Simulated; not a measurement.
`NBO[SiH3]` + `C#CC(=C)[SiH3]` → `C=C([SiH3])BN` + `C#CO[SiH3]`  (redistribution)

Calculated with an electronic-structure code (gas phase, PBE0-D4/def2-TZVP geometries, no zero-point term in ΔE). CCSD(T)/CBS is the MP2 limit (def2-TZVPP, def2-QZVPP) plus CCSD(T) − MP2 in def2-TZVPP, frozen cores. Functionals use def2-TZVPP. B3LYP here is the variant with VWN-RPA as its local correlation; programs differ in this. Each species was taken in one conformer, which may not be the lowest.

(1) Is it downhill or uphill in electronic energy at CCSD(T)/CBS, and by how much? (Estimate.)

(2) What do these levels give: PBE-D4, B3LYP-D4, ωB97X-V, ωB97M-V, B2PLYP, PBE, PBE0, MP2/def2-TZVPP, CCSD(T)/def2-TZVPP, HF/def2-QZVPP, MP2/def2-QZVPP, MP2/CBS(def2)? (An estimate is asked.)

Largest T1 diagnostic among the species: 0.013.

Answers

(1) The program gave: Uphill: ΔE = +193.0 kJ/mol.

(2) The calculation gave: PBE-D4 178.7, B3LYP-D4 188.9, ωB97X-V 182.9, ωB97M-V 185.6, B2PLYP 193.9, PBE 180.1, PBE0 183.5, MP2/def2-TZVPP 197.9, CCSD(T)/def2-TZVPP 191.4, HF/def2-QZVPP 199.2, MP2/def2-QZVPP 199.0, MP2/CBS(def2) 199.5 kJ/mol.

From PBE to PBE0 (25 % exact exchange), in def2-TZVPP and without D4, ΔE moves by +3.4 kJ/mol.

Wall times of runs on species here (8 to 13 atoms): PBE-D4/def2-TZVPP single point (4 runs), 1.4 to 2.8 s each; PBE0-D4/def2-TZVP vibrational analysis (3 runs), 81 s to 3.3 min each. They ran on 2 to 4 threads of various AMD EPYC, Arm Neoverse and Intel Xeon processors. The hosts were shared with other jobs. The program was a development build.
